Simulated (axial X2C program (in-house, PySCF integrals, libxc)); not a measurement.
**Photoelectron levels of TsH by EOM-IP-CCSD**

Calculated with an axial X2C code built on PySCF integrals: two-component X2C with atomic mean-field Coulomb and Gaunt terms, Gaussian nuclei, basis Ts dyall-cv3z, H dyall-v3z with contracted cores.

R = 1.886 Å (0.960 times 1.965 Å, the PBE0 minimum at charge 0 for the lowest determinant).

Vertical ionisation energies of TsH to the states of TsH⁺:

```json
{"Ω of TsH⁺": "3/2", "vertical IE (eV)": "7.833", "above lowest (cm⁻¹)": "0", "ionised spinor": "98% Ts pπ", "one-hole weight": "0.98"}
{"Ω of TsH⁺": "1/2", "vertical IE (eV)": "10.357", "above lowest (cm⁻¹)": "20357", "ionised spinor": "48% H sσ, 26% Ts pπ, 20% Ts pσ", "one-hole weight": "0.92"}
```

This point took 25 s on 1 thread of Arm Neoverse N1, on a shared host.

Reference electrons by ω block (each with its −ω partner): 1/2: 31, 3/2: 18, 5/2: 8, 7/2: 2. 18 electrons of TsH correlated (inner shells frozen), 90 natural virtual spinors (a truncated set); levels can be off by some tenths of an eV. Roots sought by Ω: (1/2: 4, 3/2: 3, 5/2: 1); rows need 60 % one-particle weight and stop where some Ω has no more roots. Missing are any skipped roots, higher Ω and states of a further excitation; these come out far too high here and may in truth be low or lowest. T1 of the reference 0.011 (Lee–Taylor). Number of frozen shells: Ts 6 s, 5 p, 3 d, 2 f; H none.
